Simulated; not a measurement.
A geometry optimisation was started from the structure below. CaF2, start shape: linear.

```xyz
3

Ca     0.0000     0.0000     0.0000
F      0.0000     0.0000     2.3185
F      0.0000     0.0000    -2.3185
```
Charge 0, spin multiplicity 1.

The numbers are results of PBE-D3(BJ)/def2-TZVP, restricted, not measurements.

After 5 energy evaluations the energy has fallen by 21.8 kcal/mol and the intended bonds are there, in a shape that is linear. The end point (D∞h): saddle of order 2, 76i, 76i cm⁻¹. The lowest imaginary mode moves mainly F2, F3, Ca1. The symmetry of the start probably held the run here.
Followed downhill from there, the structure relaxes by a further 1.16 kcal/mol and now the bonds are those of the previous point, in a shape that is bent, 139° (now against before: sorted bond angles differing by up to 41°). The end point (C2v): minimum.

Final distances Ca1–F2 1.999 Å, Ca1–F3 1.999 Å; angles at Ca1 139°.

Bonds are judged by distance (1.2 times the sum of covalent radii, 1.32 for bridging hydrogen, 1.5 where pieces are held stiffly; atoms across a flat four-ring of two O, N, S or halogen bridges, and doubly bridged s-block atoms, are not joined).
